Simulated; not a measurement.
Reactions of CH4F2O2Si, SMILES `O[Si](O)(F)CF`.

Program: an electronic-structure code. Geometries: PBE0-D4/def2-TZVP. ΔE: electronic, gas phase. CCSD(T)/CBS is the MP2 limit (def2-TZVPP, def2-QZVPP) plus CCSD(T) − MP2 in def2-TZVPP, frozen cores. This one scheme is used for every species. DFT in def2-TZVPP. For Br, Ge outer-core shells are correlated without core-valence functions, which leaves a few kJ/mol of doubt a bond. Scalar relativity is left out up to krypton. Each species was taken in one conformer, which may not be the lowest.

```
                                                                           reaction  PBE-D4 (kJ/mol)
    `O[Si](O)(F)CF` + `C=C[SiH2][SiH](O)O` → `C=C[SiH2][Si](O)(O)F` + `O[SiH](O)CF`                1
        `O[Si](O)(F)CF` + `C[SiH2]C[SiH2]Cl` → `O[Si](O)(F)C[SiH2]Cl` + `C[SiH2]CF`              -13
                                    `O[Si](O)(F)CF` + CH₃SH → `CSCF` + `O[SiH](O)F`               11
`O[Si](O)(F)CF` + `F[SiH2][AlH][GeH3]` → `O[Si](O)(F)[SiH2]F` + `F[CH2][AlH][GeH3]`               19
                                `O[Si](O)(F)CF` + H₂ → `O[SiH](O)F` + fluoromethane              -28
                  `O[Si](O)(F)CF` + `C=C[SiH2]Br` → `C=C[Si](O)(O)F` + `FC[SiH2]Br`                0
```

(1) Give the CCSD(T)/CBS values in the same order. (An estimate is asked.)

Largest T1 diagnostic: 0.013, for `C=C[SiH2][SiH](O)O`.

Answers

(1) The program gave: 1, -11, 15, 23, -35, 1 kJ/mol.

Wall times of runs on species here (2 to 14 atoms): PBE-D4/def2-TZVPP single point (18 runs), 0.1 to 6.5 s each on 2 to 4 threads, plus one NVIDIA H100 GPU for 4 of the runs; PBE0-D4/def2-TZVP vibrational analysis (10 runs), 0.15 s to 4.1 min each on 2 to 4 threads. They ran on various AMD EPYC, Arm Neoverse and Intel Xeon processors (where recorded). Some hosts and some GPUs were shared, so the times are rough. The program was a development build.
